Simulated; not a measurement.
Results of a calculation; reference values are marked as such.
Species: Fr II. Configuration: [Rn].

Level of theory: scalar-relativistic Kohn-Sham, SCAN, spin-polarised, spherical densities, finite nucleus; meta-GGA in the generalised Kohn-Sham scheme; Fermi nuclear charge, rms radius 5.6951 fm (a radial shooting solver on a logarithmic mesh with Libxc functionals).

Energy parts (hartree):
part                       energy
total                 -24251.9919
kinetic                27898.9791
electron-nucleus      -60880.4274
Hartree                 9158.7714
exchange-correlation    -429.3150

Orbitals (lengths in bohr, moments of r in powers of bohr; r(90%) holds 90 % of the orbital's charge):
| orbital | occ. | eigenvalue (hartree) | r(90%) | <1/r> |
|---|---|---|---|---|
| 1s | 2 | -3727.449 | 0.0273 | 111.3 |
| 2s | 2 | -683.3027 | 0.0969 | 26.23 |
| 2p | 6 | -577.6924 | 0.0934 | 22.51 |
| 3s | 2 | -169.2449 | 0.235 | 9.710 |
| 3p | 6 | -139.3359 | 0.244 | 8.644 |
| 3d | 10 | -111.0196 | 0.230 | 8.060 |
| 4s | 2 | -41.37326 | 0.500 | 4.206 |
| 4p | 6 | -31.54256 | 0.542 | 3.751 |
| 4d | 10 | -20.83265 | 0.580 | 3.382 |
| 4f | 14 | -9.25219 | 0.622 | 3.018 |
| 5s | 2 | -8.46702 | 1.06 | 1.832 |
| 5p | 6 | -5.57152 | 1.21 | 1.586 |
| 5d | 10 | -2.34782 | 1.52 | 1.273 |
| 6s | 2 | -1.26479 | 2.55 | 0.7314 |
| 6p | 6 | -0.65556 | 3.25 | 0.5726 |

The highest occupied level is 6p at -17.839 eV. Summed over all electrons, <r^2> = 65.13 bohr^2, which gives a Langevin (diamagnetic) susceptibility term of -51.6 x 10^-6 cm^3/mol. The electron density at the nucleus is 4.457e+06 e/bohr^3 (large components only). For comparison, the ionisation energy in NIST's Atomic Spectra Database is 22 eV (semi-empirical). In exact Kohn-Sham theory the highest level is minus the ionisation energy, but local and semilocal functionals leave it too shallow, through self-interaction and a potential that decays too fast; potentials with the right tail come closer. The density falls to 0.001 e/bohr^3 at r = 4.18 bohr.

Beside tabulated values, note that scalar-relativistic runs lack spin-orbit coupling.

Run time: the run behind this took 0.23 s of wall time on one thread (processor not recorded).
